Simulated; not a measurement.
Question: Valence configurations of Lv (all share [Rn]). All-electron calculation, Dirac Kohn-Sham, BLYP, spin-unpolarised, spherical densities, finite nucleus; open shells are shared between the two j in proportion to 2j + 1; Fermi nuclear charge, rms radius 6.12 fm (estimated from 0.836 A^(1/3) + 0.57 fm). Program: a radial shooting solver on a logarithmic mesh with Libxc functionals. Order these by energy: 5f14 6d8 7s2 7p6; 5f14 6d10 7s1 7p5; 5f14 6d10 7s2 7p4; 5f14 6d9.5 7s2 7p4.5; 5f12 6d10 7s2 7p6; 5f12.5 6d10 7s1.5 7p6; 5f14 6d9 7s2 7p5; 5f13 6d10 7s2 7p5.

Answer: From the lowest, in eV above it: 5f14 6d10 7s2 7p4 0.000; 5f14 6d9.5 7s2 7p4.5 10.004; 5f14 6d10 7s1 7p5 15.012; 5f14 6d9 7s2 7p5 20.567; 5f14 6d8 7s2 7p6 43.355; 5f13 6d10 7s2 7p5 122.38; 5f12.5 6d10 7s1.5 7p6 196.10; 5f12 6d10 7s2 7p6 255.75. A standard periodic table (an extrapolation for this element) lists [Rn] 5f14 6d10 7s2 7p4 as the ground configuration; this level of theory agrees among the configurations tried. The energies are those of spherical spin-averaged densities, not of single terms.

Time and hardware: 8 timed runs behind this took 0.22 to 0.25 s of wall time each (median 0.24 s), on one thread (processor not recorded).
